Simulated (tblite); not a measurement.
Species: C6H6F (charge +1).
SMILES with atom numbers: `[F:1][C:2]1=[CH:3][CH+:4][CH2:5][CH:6]=[CH:7]1` (hydrogens: H8 on C3; H9 on C4; H10, H11 on C5; H12 on C6; H13 on C7)

Computed geometry: GFN2-xTB, gas phase.

(1) Give the optimised bond lengths and angles.

Results:

(1) 
```csv
bond,length (pm)
F1–C2,130.3
"C2=C3, C2–C7",140.6
"C3–C4, C6=C7",136.3
"C4–C5, C5–C6",146.0
"C3–H8, C7–H13",108.1
"C4–H9, C6–H12",108.1
"C5–H10, C5–H11",110.4
```

Bonds in one row agree within 1 pm and their mean is given. A selection of angles:
```csv
angle,degrees
F1–C2–C3,118.7
C3–C2–C7,122.6
C2–C3–C4,119.0
C2–C3–H8,118.8
C4–C3–H8,122.2
C3–C4–C5,121.6
C3–C4–H9,120.2
C5–C4–H9,118.2
C4–C5–C6,116.3
C4–C5–H10,109.9
H10–C5–H11,99.7
```

Torsions: F1–C2–C3–C4 180° (antiperiplanar); C2–C3–C4–C5 0° (synperiplanar); C3–C4–C5–C6 0° (synperiplanar); C4–C5–C6–C7 0° (synperiplanar); C5–C6–C7–C2 0° (synperiplanar); F1–C2–C7–C6 180° (antiperiplanar).

The 6 C–C bonds span 1.363 Å (C3–C4, drawn single in a drawing that doesn't fit all lengths) to 1.460 Å (C5–C6, drawn single in a drawing that doesn't fit all lengths), a spread of 0.097 Å. C4 (carbon bonded to 2 C and H) is planar (angles 121.6°, 120.2° and 118.2°, sum 360.0°, 0.00 Å off the plane of its three neighbours). C3 (carbon bonded to 2 C and H) is planar (angles 122.2°, 119.0° and 118.8°, sum 360.0°, 0.00 Å off the plane of its three neighbours). The 6-membered ring C2–C3–C4–C5–C6–C7 has internal angles of 116.3° to 122.6°; it is planar, 0.00 Å rms from its mean plane, widest ring torsion 0°. C2 (carbon bonded to 2 C and F) is planar (angles 122.6°, 118.7° and 118.7°, sum 360.0°, 0.00 Å off the plane of its three neighbours). The 7 heavy atoms lie in one plane (0.001 Å rms).

Point group: C2v (tolerance 0.08 Å). Its GFN2-xTB frequencies are all real (lowest 159 cm⁻¹).

Wall times with 13 atoms in the input: GFN2-xTB geometry optimisation, 0.06 s; GFN2-xTB harmonic vibrations run, 0.25 s. They ran on one thread of Arm Neoverse V2. This isn't a like-for-like benchmark. The hosts were shared with other jobs.
